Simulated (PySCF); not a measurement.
Molecule: SMILES C#CC[BH2-][PH3+], C$_{3}$H$_{8}$BP.

Cartesian coordinates in Å; atom numbers follow the order of the lines, from 1:
```xyz
13

C     2.362    0.501    0.305
C     1.500   -0.332    0.251
C     0.416   -1.282    0.174
B    -0.863   -0.690   -0.679
P    -1.166    1.067    0.051
H     3.149    1.193    0.354
H     0.124   -1.547    1.195
H     0.788   -2.194   -0.298
H    -0.636   -0.498   -1.834
H    -1.877   -1.293   -0.497
H    -2.233    1.838   -0.380
H    -0.184    2.028   -0.071
H    -1.386    1.210    1.411
```

Frames of a GFN2-xTB Langevin trajectory at 200 K; GIAO PBE0/pcSseg-1 shieldings in PySCF 2.14, gas phase, non-relativistic; equivalent atoms averaged within each frame.

Scale: TMS for ¹³C (σref 186.93) and ¹H (σref 31.72); ¹¹B (σref 100.07) vs BF3·OEt2; H3PO4 for ³¹P (σref 318.38) (reference shieldings calculated alike). The references are static minima.

Question: How do the shifts (ppm) fluctuate along the trajectory?

Answer: 
```
         time (fs)     C2    C1    C3     B4      P5  H11/H12/H13  H9/H10    H6  H7/H8
optimised geometry   95.4  73.1   4.1  -42.8  -168.8         3.77    1.56  1.35   1.63
               250  107.7  75.7  -1.2  -39.5  -174.9         3.76    2.01  1.85   1.81
               425   95.4  69.8  -1.5  -44.1  -177.3         3.57    1.54  1.58   1.95
               625  100.2  76.6  -3.2  -36.1  -179.2         3.80    2.64  1.76   1.10
               800  102.5  72.2   1.3  -47.9  -169.5         4.12    1.65  1.36   2.47
              1000   97.2  69.8   8.1  -36.4  -165.7         4.24    2.12  0.68   2.22
    mean of frames  100.6  72.8   0.7  -40.8  -173.3         3.90    1.99  1.45   1.91
standard deviation    4.8   3.2   4.4    5.1     5.6         0.27    0.44  0.47   0.52
```

5 frames give an uncertainty of the mean of about the standard deviation over 2.2 at best, since frames this close in time may not be independent; classical motion lacks zero-point vibration, and the reference would need the same averaging.

Cost: 6 timed runs behind this (PBE0/pcSseg-1 NMR shielding; inputs of 13 atoms) took 10 to 25 s of wall time each (median 11 s), on one thread of Arm Neoverse V1 or Intel Xeon at 2.7 GHz. The hosts were shared, so the times are rough.
